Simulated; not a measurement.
Problem. Charge is removed step by step from the 6s1/2 level of Pr, starting from [Xe] 4f3 6s2. Level of theory: Dirac Kohn-Sham, PBE, spin-unpolarised, spherical densities, finite nucleus; open shells fill j = l - 1/2 first; Fermi nuclear charge, rms radius 4.8919 fm (a radial shooting solver on a logarithmic mesh with Libxc functionals). At the starting occupation the eigenvalue is -3.457 eV. Estimate the energy to remove one whole electron from this level, the eigenvalue at the end, and how far E(n) bends from a straight line.

Solution. Delta-SCF 5.716 eV; final eigenvalue -8.072 eV; the deviation from the straight line is -0.578 eV at 0.5 electron removed, the largest on the grid computed. Slater's transition state (half an electron removed) gives 5.692 eV. Integrating minus the eigenvalue over the occupation (Janak's theorem) gives 5.716 eV. The mean slope of the eigenvalue, de/dn, is 4.62 eV per electron. Ionisation energy of Pr in the NIST Atomic Spectra Database: 5.470 eV (semi-empirical).

Beside tabulated values, note that spin-unpolarised runs miss the spin-polarisation part of the exchange energy of open shells.

Cost: 9 timed runs behind this took 0.19 to 0.2 s of wall time each (median 0.2 s), on one thread (processor not recorded).
